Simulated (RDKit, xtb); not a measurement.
System: C3H5N, charge 0, multiplicity 1. SMILES: [C-]#[N+]CC

Atoms: C1, C2, N3, C4, H5, H6, H7, H8, H9. Bonds: C1-C2, C1-H5, C1-H6, C1-H7, C2-N3, C2-H8, C2-H9, N3-C4.

Optimised bond lengths (Å) and angles (degrees) at several levels: GFN-FF with xtb; MMFF94 with RDKit; GFN1-xTB with xtb.

```
coordinate  GFN-FF  MMFF94  GFN1-xTB
----------  ------  ------  --------
C1-C2        1.517   1.516       ___
C1-H5        1.091   1.095       ___
C1-H7        1.092   1.094       ___
C2-N3        1.380   1.431       ___
C2-H8        1.097   1.095       ___
N3-C4        1.159   1.172       ___
C2-C1-H5     110.7   110.8       ___
C2-C1-H7     112.2   110.5       ___
```

Question: Complete the blanks.

Answer: 
- C1-C2, GFN1-xTB: 1.527
- C1-H5, GFN1-xTB: 1.090
- C1-H7, GFN1-xTB: 1.090
- C2-N3, GFN1-xTB: 1.422
- C2-H8, GFN1-xTB: 1.096
- N3-C4, GFN1-xTB: 1.161
- C2-C1-H5, GFN1-xTB: 110.2
- C2-C1-H7, GFN1-xTB: 109.7
